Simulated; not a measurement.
Gas-phase electronic energies from the program, PBE0-D4/def2-TZVP geometries. CCSD(T)/CBS adds triple-zeta CCSD(T) − MP2 to the extrapolated MP2 energy (def2 sets, frozen cores). Functionals use def2-TZVPP. B3LYP here is the variant with VWN-RPA as its local correlation; programs differ in this. For Ge outer-core shells are correlated without core-valence functions, which leaves a few kJ/mol of doubt a bond. Scalar relativity is left out up to krypton. Each species was taken in one conformer, which may not be the lowest.

Consider the formal exchange of groups at a Ge–F bond: `[F][GeH2][Cl]` + `CBC(C)N` → `C[BH][GeH2][Cl]` + `CC(N)F`.

```csv
level,ΔE (kJ/mol)
PBE-D4,73.3
B3LYP,78.6
MP2/def2-TZVPP,96.6
SCS-MP2/def2-QZVPP,96.7
```

(1) What does CCSD(T)/CBS give? (Estimate.)

Largest T1 diagnostic among the species: 0.011.

Results:

(1) Computed: +85.5 kJ/mol. The listed levels differ from it by -12.2, -6.9, 11.1, 11.2 kJ/mol.

From PBE to PBE0 (25 % exact exchange), in def2-TZVPP and without D4, ΔE moves by +3.5 kJ/mol.

CCSD(T)/CBS has its own doubt, a few kJ/mol and more with outer-core shells, so smaller differences from it don't rank the levels.

Wall-clock times of runs on species here (5 to 15 atoms): PBE-D4/def2-TZVPP single point (4 runs), 1.7 to 3 s each; CCSD(T)/def2-TZVPP single point (4 runs), 11 s to 15 min each. They ran on 2 to 4 threads of Arm Neoverse V1 or Arm Neoverse V2 (where recorded). Some hosts were shared, so the times are rough. The program was a development build.
